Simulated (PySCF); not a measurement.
This PySCF input asks for the NMR shieldings of SMILES NC[C@@H]([AsH2])[C@H]1[C@@H]2C[C@@H]21, C6H12AsN; the geometry comes from GFN2-xTB.

```python
import basis_set_exchange as bse
import numpy as np
from pyscf import gto, dft
from pyscf.prop import nmr

atoms = """
N    -1.242398   -1.673907    1.305351
C    -1.708043   -0.362614    0.895098
C    -0.938152    0.132671   -0.327899
As   -1.843159    1.767461   -1.037551
C     0.511624    0.393019   -0.011171
C     1.498340   -0.732377   -0.060580
C     2.715817    0.117939   -0.229585
C     1.525545    0.313496   -1.113158
H    -1.436223   -2.357848    0.581029
H    -1.714935   -1.973622    2.150922
H    -1.536054    0.326054    1.729886
H    -2.795359   -0.340308    0.665985
H    -0.998915   -0.637612   -1.108476
H    -0.676243    2.180999   -1.884232
H    -1.337148    2.660461    0.059666
H     0.653258    1.157524    0.755221
H     1.359338   -1.790894   -0.051726
H     2.942330    0.869941    0.519154
H     3.595802   -0.341552   -0.662398
H     1.419426    0.301850   -2.178573
"""
names = dict.fromkeys(["N", "C", "As", "H"], "pcSseg-1")
basis = {el: gto.basis.parse(bse.get_basis(n, elements=[el], fmt="nwchem")) for el, n in names.items()}
mol = gto.M(atom=atoms, basis=basis, charge=0, verbose=0)
mf = dft.RKS(mol, xc="PBE0")
mf.grids.level = 2
mf.grids.alignment = dft.numint.BLKSIZE   # the property module wants whole blocks of grid points
mf.conv_tol = 1e-9
mf.kernel()

calc = nmr.RKS(mf)   # GIAO
C = mf.mo_coeff
Co = C[:, mf.mo_occ > 0]
resp = mf.gen_response(singlet=True, hermi=2)
def vind(x):   # induced exchange potential for any number of trial vectors
    d = np.einsum("pi,xij,qj->xpq", C, 2 * x.reshape(-1, C.shape[1], Co.shape[1]), Co, optimize=True)
    return np.einsum("xpq,pi,qj->xij", resp(d - d.transpose(0, 2, 1)), C, Co, optimize=True).ravel()
mo1, _ = nmr.rhf.solve_mo1(calc, with_cphf=vind)
sigma = calc.kernel(mo1)
for i, s in enumerate(sigma):   # ppm
    print("%2d %-2s %9.2f" % (i, mol.atom_pure_symbol(i), np.trace(s) / 3))
```

Q: What are the results?

A: 
```
 0 N     223.96
 1 C     134.96
 2 C     144.65
 3 As   1617.49
 4 C     132.06
 5 C     174.77
 6 C     159.83
 7 C     182.48
 8 H      31.77
 9 H      30.75
10 H      29.06
11 H      28.17
12 H      30.81
13 H      28.36
14 H      28.68
15 H      31.16
16 H      29.32
17 H      31.45
18 H      30.56
19 H      30.25
```

These numbers come from an equivalent density-fitted implementation of the same equations, which agrees with the script to about 0.01 ppm for H and up to a few tenths of a ppm for heavy atoms, so last digits may differ.

Relativistic effects, spin–orbit coupling among them, are left out; they matter for As and for the light atoms bonded to it.

Size and cost of the density-fitted run: 220 basis functions, 84 s wall time on 1 thread of an Arm Neoverse N1, shared host; peak memory 0.97 GiB.
